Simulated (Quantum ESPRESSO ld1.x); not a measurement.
Values are calculated unless marked as measured or tabulated.
Problem. The aim is neutral nobelium in [Rn] 5f14 7s2. This ld1.x (Quantum ESPRESSO 7.5) run was made with `OMP_NUM_THREADS=1 ld1.x < ld1.in > ld1.out`. Can the result be used? Name any fault.

```
 &input
    zed=102.0,
    iswitch=1,
    rel=1,
    dft='PBE',
    config='[Rn] 5f14 7s2 7s2',
    prefix='ld1',
    max_out_wfc=37,
    file_charge='ld1.rho',
 /
```

Output (excerpt):

```
     Program LD1 v.7.5 starts

 %%%%%%%%%%%%%%%%%%%%%%%%%%%%%%%%%%%%%%%%%%%%%%%%%%%%%%%%%%%%%%%%%%%%%%%%%%%%%%
     Error in routine el_config (18):
     wavefunction 7S found too many times
 %%%%%%%%%%%%%%%%%%%%%%%%%%%%%%%%%%%%%%%%%%%%%%%%%%%%%%%%%%%%%%%%%%%%%%%%%%%%%%

     stopping ...
```

Solution. No (refused). The line at issue: config='[Rn] 5f14 7s2 7s2'. The program stops in el_config with "wavefunction 7S found too many times": a shell may stand twice only as spin up and down (lsd = 1) or as its two j (rel = 2, l > 0), within their capacities. The sound input gives -36592.496 hartree.
